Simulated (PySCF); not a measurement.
Compound: C2H9ClFSi3 (doublet state).
Z-matrix (Å and degrees, GFN2-xTB geometry), rows numbered from 1:
```
C 
C   1  1.5151
F   2  1.4024  1  108.29
Si  2  1.9301  1  114.32  3  -119.80
Si  4  2.3097  2  100.92  1    67.20
Si  5  2.3290  4  127.48  2    39.90
Cl  5  2.0878  4  106.09  2   168.98
H   1  1.0860  2  109.17  3  -176.82
H   1  1.0886  2  110.43  3    63.32
H   1  1.0890  2  110.83  3   -56.91
H   2  1.0936  1  109.78  3   113.70
H   4  1.4758  2  105.17  1   -52.24
H   4  1.4778  2  104.47  1  -161.32
H   6  1.4644  5  106.62  4   -65.12
H   6  1.4690  5  109.98  4   177.90
H   6  1.4678  5  117.45  4    55.68
```

The hyperfine couplings belong to this conformer and change with its torsions.

The species is `C[C@H](F)[SiH2][Si]([SiH3])Cl` [radical].

Computed with UKS B3LYP, pcH-1 on C Cl F H Si, non-relativistic, mean-field spin-orbit, GIAO (PySCF 2.14.0). Isolated species at its GFN2-xTB geometry (one conformer only). The geometry wasn't refined by DFT: couplings that depend on bond lengths, twists or pyramidal angles can differ widely from those at the functional's own minimum, by a factor of two or more for some ions and for spin on atoms past the first row. The SCF solution wasn't tested for stability.

Task: Match the computed a_iso(13C) values +2.5, -1.4 MHz with the sites C1; C2.

Result: 
```tsv
site	a_iso (MHz)	ρ(0) (bohr⁻³)	position	distance from Si5 (Å)	spin population	largest |T| (MHz)
C1	+2.5	+0.0022	3 bonds from Si5	3.68	0.00	1.4
C2	-1.4	-0.0012	2 bonds from Si5	3.28	0.00	0.8
```

ρ(0) is the spin density at the nucleus and T the dipolar tensor; a_iso includes a spin–orbit part; entries for several nuclei are means. Largest spin populations (Mulliken): Si5 (+0.85) and Cl7 (+0.06). Si5 is the only atom above +0.15. The angles at Si5 add up to 341.7°, so it is pyramidal.

The spin density at the nucleus, in bohr⁻³, is negative for C2 (-0.0012), for instance. A restricted open-shell determinant has no negative spin density anywhere; here it arises because α and β orbitals differ (spin polarisation).

Class means assume fast exchange of nuclei equivalent by connectivity; if that motion is slow, each nucleus keeps its own coupling. The three 1H nuclei of mean +20.9 MHz run from -3.5 to 69.2 MHz in the frozen geometry.

The PySCF run behind this (16 atoms in its input) took 2.2 min of wall time on one thread of Arm Neoverse V2, with a peak memory of 1.1 GiB. The host was shared with other jobs.
